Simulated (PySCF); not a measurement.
Bonds to the group Y in Y-Sn(OCH3)3. Isolated molecules, 0 K electronic values unless said otherwise. Each species was relaxed from one start; no search for lower structures was made at this level. In the def2 sets, heavy atoms carry core potentials. Strings in code marks are SMILES.

Method: PySCF with PBE-D3(BJ)/def2-SVP // PBE0-D3(BJ)/def2-SVP. Excitations are Tamm–Dancoff values on a coarser integration grid. The basis has no diffuse functions, so Rydberg states are missing or too high.

```json
[
 {"species": "group removed as a radical (`C[O][Sn]([O]C)[O]C`)", "HOMO–LUMO gap (eV)": "–", "T1 excitation (TDA) (eV)": "–", "S1 excitation (TDA) (eV)": "–", "HOMO (eV)": "–", "S1 oscillator strength": "–"},
 {"species": "Y = methyl (`C[O][Sn]([CH3])([O]C)[O]C`)", "HOMO–LUMO gap (eV)": "…", "T1 excitation (TDA) (eV)": "…", "S1 excitation (TDA) (eV)": "4.39", "HOMO (eV)": "…", "S1 oscillator strength": "0.005"},
 {"species": "Y = ethyl (`C[CH2][Sn]([O]C)([O]C)[O]C`)", "HOMO–LUMO gap (eV)": "4.22", "T1 excitation (TDA) (eV)": "…", "S1 excitation (TDA) (eV)": "4.37", "HOMO (eV)": "…", "S1 oscillator strength": "0.007"},
 {"species": "Y = isopropyl", "HOMO–LUMO gap (eV)": "4.16", "T1 excitation (TDA) (eV)": "4.00", "S1 excitation (TDA) (eV)": "4.31", "HOMO (eV)": "-5.68", "S1 oscillator strength": "0.006"},
 {"species": "Y = n-butyl (`CCC[CH2][Sn]([O]C)([O]C)[O]C`)", "HOMO–LUMO gap (eV)": "4.22", "T1 excitation (TDA) (eV)": "4.07", "S1 excitation (TDA) (eV)": "4.37", "HOMO (eV)": "-5.69", "S1 oscillator strength": "0.007"},
 {"species": "Y = but-3-enyl (`C=CC[CH2][Sn]([O]C)([O]C)[O]C`)", "HOMO–LUMO gap (eV)": "4.25", "T1 excitation (TDA) (eV)": "4.10", "S1 excitation (TDA) (eV)": "4.37", "HOMO (eV)": "…", "S1 oscillator strength": "0.004"}
]
```

Task: Complete the blanks.

Result: 
- Y = methyl (`C[O][Sn]([CH3])([O]C)[O]C`), HOMO–LUMO gap (eV): 4.24
- Y = methyl (`C[O][Sn]([CH3])([O]C)[O]C`), T1 excitation (TDA) (eV): 4.09
- Y = methyl (`C[O][Sn]([CH3])([O]C)[O]C`), HOMO (eV): -5.75
- Y = ethyl (`C[CH2][Sn]([O]C)([O]C)[O]C`), T1 excitation (TDA) (eV): 4.06
- Y = ethyl (`C[CH2][Sn]([O]C)([O]C)[O]C`), HOMO (eV): -5.71
- Y = but-3-enyl (`C=CC[CH2][Sn]([O]C)([O]C)[O]C`), HOMO (eV): -5.73
